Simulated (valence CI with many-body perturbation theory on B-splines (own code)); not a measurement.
# Level structure of Hs92+

Calculated by relativistic CI+MBPT: six valence electrons over a frozen Dirac-Fock core [Ne], a basis of 9 s, 9 p, 8 d, 6 f, 3 g, 1 h functions for each j, with the one-electron correlation potential Σ1, the two-electron term Σ2, the three-electron term Σ3, Breit, model QED; selected CI, second order for the rest, scaled by the run's own slope (own B-spline code, finite nucleus).

No measured spectrum was set against this ion. As an estimate, large intervals hold to a few tenths of a per cent, small ones and those within an open d or f shell to about a per cent. Among the levels kept, up to 1500 cm⁻¹ of a level comes from second order outside the variational space, and about a tenth of that is noise between levels of different J, which matters for small intervals.

Levels 1 to 45 of 50, with energies above the lowest level, (3s^2 3p1/2^2 3p3/2^2) J=2. "Leading %" is the weight of the configuration and term that name the level; weights of strongly mixed levels are sums over their largest components and can fall short, so below about 35 % the name and the second component can differ from the true leading terms, or belong to a minority configuration. In the jj column 3d3/2^4 stands for four electrons in 3d with j = 3/2. Lifetimes count E1, E2, E3, M1 and M2 decay at the calculated energies, and are blank where another channel may lead or the interval is too uncertain; long ones can be off by a factor of two.

```tsv
No.	Configuration	Term	J	E (× 10³ cm⁻¹)	Leading %	g	Second component	Lifetime	Leading jj
1	3s2.3p4	3P	2	0.00	67	1.305	33 % 3s2.3p4 1D		3s^2 3p1/2^2 3p3/2^2 (100 %)
2	3s2.3p4	1S	0	263.75	66		34 % 3s2.3p4 3P	33.0 ms	3s^2 3p1/2^2 3p3/2^2 (100 %)
3	3s2.3p3.3d	3D°	2	3118.9	33	1.030	19 % 3s2.3p3.3d 3F°	40.2 ps	3s^2 3p1/2^2 3p3/2 3d3/2 (100 %)
4	3s2.3p3.3d	3F°	3	3232.9	27	1.043	22 % 3s2.3p3.3d 3G°	95.9 ps	3s^2 3p1/2^2 3p3/2 3d3/2 (100 %)
5	3s2.3p3.3d	3D°	1	3241.6	36	1.049	27 % 3s2.3p3.3d 3P°	18.0 ps	3s^2 3p1/2^2 3p3/2 3d3/2 (100 %)
6	3s2.3p3.3d	3P°	0	3248.0	66		23 % 3s2.3p3.3d 5D°	116 ms	3s^2 3p1/2^2 3p3/2 3d3/2 (100 %)
7	3s2.3p2.3d2	3F	2	6375.8	41	0.758	20 % 3s2.3p2.3d2 5G	13.7 ps	3s^2 3p1/2^2 3d3/2^2 (100 %)
8	3s2.3p2.3d2	3P	0	6725.0	60		24 % 3s2.3p2.3d2 5D	9.88 ps	3s^2 3p1/2^2 3d3/2^2 (100 %)
9	3s2.3p3.3d	3F°	4	6839.0	52	1.223	23 % 3s2.3p3.3d 5D°	1.98 ns	3s^2 3p1/2^2 3p3/2 3d5/2 (100 %)
10	3s2.3p3.3d	3D°	2	6966.7	34	1.192	22 % 3s2.3p3.3d 1D°	585 fs	3s^2 3p1/2^2 3p3/2 3d5/2 (100 %)
11	3s2.3p3.3d	3D°	3	7184.6	48	1.203	15 % 3s2.3p3.3d 3F°	220 fs	3s^2 3p1/2^2 3p3/2 3d5/2 (100 %)
12	3s2.3p3.3d	3D°	1	7345.9	31	1.060	29 % 3s2.3p3.3d 3P°	340 fs	3s^2 3p1/2^2 3p3/2 3d5/2 (100 %)
13	3s2.3p2.3d2	3F	3	10178	34	1.054	19 % 3s2.3p2.3d2 5G	384 fs	3s^2 3p1/2^2 3d3/2 3d5/2 (100 %)
14	3s2.3p2.3d2	3P	2	10319	23	1.142	19 % 3s2.3p2.3d2 3F	360 fs	3s^2 3p1/2^2 3d3/2 3d5/2 (100 %)
15	3s2.3p2.3d2	1G	4	10360	27	1.026	22 % 3s2.3p2.3d2 3H	356 fs	3s^2 3p1/2^2 3d3/2 3d5/2 (100 %)
16	3s2.3p2.3d2	3P	1	10405	38	1.478	29 % 3s2.3p2.3d2 5D	346 fs	3s^2 3p1/2^2 3d3/2 3d5/2 (100 %)
17	3s2.3p2.3d2	3F	4	14085	35	1.167	13 % 3s2.3p2.3d2 5D	195 fs	3s^2 3p1/2^2 3d5/2^2 (100 %)
18	3s2.3p2.3d2	3P	2	14222	23	1.177	16 % 3s2.3p2.3d2 1D	178 fs	3s^2 3p1/2^2 3d5/2^2 (100 %)
19	3s2.3p2.3d2	3P	0	14560	62		20 % 3s2.3p2.3d2 1S	164 fs	3s^2 3p1/2^2 3d5/2^2 (100 %)
20	3s2.3p4	3P	1	19376	100	1.474		6.25 ps	3s^2 3p1/2 3p3/2^3 (100 %)
21	3s2.3p4	1D	2	19480	67	1.130	33 % 3s2.3p4 3P	6.30 ps	3s^2 3p1/2 3p3/2^3 (100 %)
22	3s.3p5	3P°	2	22121	79	1.404	8 % 3s2.3p3.3d 3D°	39.8 fs	3s 3p1/2^2 3p3/2^3 (79 %)
23	3s2.3p3.3d	5D°	1	22248	34	1.137	16 % 3s.3p5 1P°	116 fs	3s^2 3p1/2 3p3/2^2 3d3/2 (75 %)
24	3s2.3p3.3d	3F°	2	22347	40	1.037	31 % 3s2.3p3.3d 5D°	2.28 ps	3s^2 3p1/2 3p3/2^2 3d3/2 (95 %)
25	3s2.3p3.3d	5D°	0	22367	55		25 % 3s2.3p3.3d 3P°	6.33 ps	3s^2 3p1/2 3p3/2^2 3d3/2 (100 %)
26	3s2.3p3.3d	3G°	3	22433	38	1.031	25 % 3s2.3p3.3d 3F°	649 fs	3s^2 3p1/2 3p3/2^2 3d3/2 (100 %)
27	3s2.3p3.3d	3D°	1	22463	26	1.084	22 % 3s.3p5 1P°	52.3 fs	3s^2 3p1/2 3p3/2^2 3d3/2 (65 %)
28	3s2.3p3.3d	3G°	4	22501	50	1.018	39 % 3s2.3p3.3d 1G°	28.5 ps	3s^2 3p1/2 3p3/2^2 3d3/2 (100 %)
29	3s2.3p3.3d	3F°	2	22715	69	0.765	18 % 3s2.3p3.3d 1D°	188 fs	3s^2 3p1/2 3p3/2^2 3d3/2 (98 %)
30	3s2.3p3.3d	3D°	3	22921	32	1.136	27 % 3s2.3p3.3d 1F°	10.1 fs	3s^2 3p1/2 3p3/2^2 3d3/2 (100 %)
31	3s2.3p3.3d	3D°	2	23072	31	1.240	22 % 3s2.3p3.3d 3P°	6.01 fs	3s^2 3p1/2 3p3/2^2 3d3/2 (85 %)
32	3s2.3p3.3d	3P°	1	23164	26	1.210	22 % 3s2.3p3.3d 3D°	7.76 fs	3s^2 3p1/2 3p3/2^2 3d3/2 (92 %)
33	3s2.3p3.3d	3D°	1	23367	23	1.068	22 % 3s.3p5 1P°	3.65 fs	3s^2 3p1/2 3p3/2^2 3d3/2 (66 %)
34	3s.3p4.3d	5D	2	25053	30	1.359	23 % 3s.3p4.3d 3D	94.0 fs	3s 3p1/2^2 3p3/2^2 3d3/2 (93 %)
35	3s.3p4.3d	5P	1	25099	35	1.658	19 % 3s.3p4.3d 5D	68.2 fs	3s 3p1/2^2 3p3/2^2 3d3/2 (93 %)
36	3s.3p4.3d	5D	3	25183	27	1.256	15 % 3s.3p4.3d 3F	59.4 fs	3s 3p1/2^2 3p3/2^2 3d3/2 (96 %)
37	3s.3p4.3d	3F	4	25225	37	1.175	22 % 3s.3p4.3d 5F	61.3 fs	3s 3p1/2^2 3p3/2^2 3d3/2 (92 %)
38	3s.3p4.3d	3D	1	25388	13	1.031	11 % 3s.3p4.3d 5P	47.8 fs	3s 3p1/2^2 3p3/2^2 3d3/2 (58 %)
39	3s2.3p2.3d2	5G	2	25415	20	0.839	10 % 3s2.3p2.3d2 5F	146 fs	3s^2 3p1/2 3p3/2 3d3/2^2 (71 %)
40	3s.3p4.3d	3D	1	25525	31	0.424	26 % 3s2.3p2.3d2 5F	93.1 fs	3s^2 3p1/2 3p3/2 3d3/2^2 (50 %)
41	3s2.3p2.3d2	3G	3	25534	18	0.929	13 % 3s.3p4.3d 3G	48.1 fs	3s^2 3p1/2 3p3/2 3d3/2^2 (55 %)
42	3s.3p4.3d	3P	0	25544	53		12 % 3s2.3p2.3d2 3P	40.2 fs	3s 3p1/2^2 3p3/2^2 3d3/2 (70 %)
43	3s.3p4.3d	3D	2	25651	27	1.104	15 % 3s.3p4.3d 1D	36.1 fs	3s 3p1/2^2 3p3/2^2 3d3/2 (80 %)
44	3s2.3p2.3d2	3H	4	25731	36	0.970	17 % 3s2.3p2.3d2 1G	26.5 fs	3s^2 3p1/2 3p3/2 3d3/2^2 (93 %)
45	3s2.3p2.3d2	5G	3	25743	20	0.955	14 % 3s2.3p2.3d2 3F	10.2 fs	3s^2 3p1/2 3p3/2 3d3/2^2 (66 %)
```

The ionisation energy to 3s2.3p3 2P°_3/2 of the next ion comes out as 14626 eV (NIST: 14600 ± 400 eV (theoretical)). All 50 levels together are meant to be complete up to 26191 × 10³ cm⁻¹.

Time and hardware: the calculation behind this took 7.2 min on one thread of Intel Xeon at 2.3 GHz. The host was shared, so the time is rough.
